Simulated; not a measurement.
Gas-phase electronic energies from the program, PBE0-D4/def2-TZVP geometries. CCSD(T)/CBS is the MP2 limit (def2-TZVPP, def2-QZVPP) plus CCSD(T) − MP2 in def2-TZVPP, frozen cores. This one scheme is used for every species. DFT in def2-TZVPP. B3LYP here is the variant with VWN-RPA as its local correlation; programs differ in this. One conformer a species, not always the lowest.

Reaction (ligand exchange at the Si–N bond): `BN(C)[SiH2]F` + `C=C[SiH2]O` → `C=C[SiH2]O[SiH2]F` + `BNC`

CCSD(T)/CBS gives -77.7 kJ/mol.

Task: Another level gave -80.0 kJ/mol. Which?
A. MP2/def2-TZVPP
B. HF/def2-TZVPP
C. B3LYP/def2-TZVPP
D. r2SCAN/def2-TZVPP

Result: D. r2SCAN -80.0, MP2/def2-TZVPP -75.5, HF/def2-TZVPP -94.5, B3LYP -85.4 kJ/mol.

Largest T1 diagnostic among the species: 0.012.

In def2-TZVPP, CCSD(T) changes the Hartree–Fock value by +17.3 kJ/mol (the triples alone add +2.9 kJ/mol) and MP2 changes it by +19.0 kJ/mol.

CCSD(T)/CBS has its own doubt, a few kJ/mol and more with outer-core shells, so smaller differences from it don't rank the levels.

Wall-clock time of a run on species here: CCSD(T)/def2-QZVPP single point, 3.9 min. It ran on one NVIDIA H100 GPU, with 3 threads (processor not recorded). Shared GPU; development build.
